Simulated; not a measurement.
`C[SiH]([SiH3])[S][AlH2]` + `[AlH2][NH][AlH2]` → `C[SiH]([SiH3])[NH][AlH2]` + `[AlH2][S][AlH2]`  (redistribution)

Gas-phase electronic energies from the program, PBE0-D4/def2-TZVP geometries. CCSD(T)/CBS adds triple-zeta CCSD(T) − MP2 to the extrapolated MP2 energy (def2 sets, frozen cores). DFT in def2-TZVPP. B3LYP here is the variant with VWN-RPA as its local correlation; programs differ in this. Each species was taken in one conformer, which may not be the lowest. Close contacts that the SMILES don't draw, and that count in the energies: H···Al 1.96 Å in `C[SiH]([SiH3])[S][AlH2]`.

`C[SiH]([SiH3])[S][AlH2]`:

```xyz
14

C     1.528   -0.953    0.893
Si   -0.022   -0.186    0.200
Si   -0.631    1.876    1.116
S    -1.652   -1.491   -0.061
Al   -0.986   -1.023   -2.153
H     2.363   -0.249    0.865
H     1.792   -1.847    0.325
H     1.357   -1.246    1.932
H     0.321    0.152   -1.288
H     0.539    2.794    1.183
H    -1.146    1.650    2.493
H    -1.695    2.482    0.277
H    -1.800    0.069   -2.957
H     0.034   -2.030   -2.826
```

`[AlH2][NH][AlH2]`:

Cartesian coordinates in Å:
```
Al 0.884 1.334 0.269
N -0.344 0.057 0.497
Al -0.710 -1.363 -0.521
H 1.814 1.241 -1.008
H 0.992 2.495 1.343
H -0.917 0.153 1.328
H -1.868 -2.349 -0.074
H 0.149 -1.568 -1.834
```

`C[SiH]([SiH3])[NH][AlH2]`:

Cartesian coordinates in Å:
```
C 1.195 -0.866 -1.476
Si 0.442 -0.114 0.065
Si 0.716 2.218 0.021
N -1.235 -0.516 0.253
Al -2.032 -1.446 1.547
H 2.258 -0.618 -1.548
H 1.097 -1.954 -1.459
H 0.702 -0.494 -2.378
H 1.132 -0.661 1.268
H 0.257 2.836 1.296
H 2.136 2.612 -0.203
H -0.095 2.806 -1.085
H -1.841 -0.134 -0.462
H -1.128 -2.064 2.688
H -3.606 -1.605 1.471
```

`[AlH2][S][AlH2]`:

```xyz
7

Al   -1.019   -1.237    0.540
S     1.100   -0.930    0.110
Al    1.112    1.157   -0.530
H    -2.055   -0.059    0.345
H    -1.426   -2.677    1.044
H     2.518    1.756   -0.932
H    -0.231    1.990   -0.577
```

| level | ΔE (eV) |
| --- | --- |
| PBE-D4 | 0.02 |
| ωB97M-V | -0.07 |
| B3LYP | -0.16 |
| HF/def2-QZVPP | -0.34 |
| MP2/def2-QZVPP | -0.04 |
| SCS-MP2/def2-QZVPP | -0.09 |
| HF/CBS(def2) | -0.34 |
| MP2/CBS(def2) | -0.03 |

Question: What does CCSD(T)/CBS give? (An estimate is asked.)

Answer: the program gave: -0.08 eV. The listed levels differ from it by 0.10, 0.01, -0.08, -0.26, 0.04, -0.01, -0.26, 0.05 eV.

Largest T1 diagnostic among the species: 0.012.

The D4 term adds +0.05 eV with B3LYP and +0.03 eV with PBE0; it sums over pairs of atoms, weighted by their polarisabilities, and B3LYP, whose exchange is more repulsive, gets the larger term. In def2-TZVPP, CCSD(T) changes the Hartree–Fock value by +0.25 eV (the triples alone add +0.04 eV) and MP2 changes it by +0.30 eV. From PBE to PBE0 (25 % exact exchange), in def2-TZVPP and without D4, ΔE moves by −0.03 eV.

CCSD(T)/CBS has its own doubt, a few kJ/mol and more with outer-core shells, so smaller differences from it don't rank the levels.

Wall times of runs on species here (7 to 15 atoms): PBE-D4/def2-TZVPP single point (4 runs), 1.9 to 4.3 s each on 2 to 4 threads, plus one NVIDIA H100 GPU for one of the runs; PBE0-D4/def2-TZVPP single point (4 runs), 1.9 to 6.5 s each on 2 to 4 threads, plus one NVIDIA H100 GPU for one of the runs; wB97M-V/def2-TZVPP single point (4 runs), 3 to 22 s each on 2 to 4 threads, plus one NVIDIA H100 GPU for one of the runs; MP2/def2-QZVPP single point (4 runs), 3.6 to 42 s each on 2 to 4 threads, plus one NVIDIA H100 GPU for one of the runs; PBE0-D4/def2-TZVP relaxation (4 runs), 11 to 53 s each on 2 to 4 threads, plus one NVIDIA H100 GPU for one of the runs; PBE0-D4/def2-TZVP vibrational analysis (2 runs), 60 to 63 s each on 2 threads. They ran on various AMD EPYC, Arm Neoverse and Intel Xeon processors. The hosts and some GPUs were shared, so the times are rough. The program was a development build.
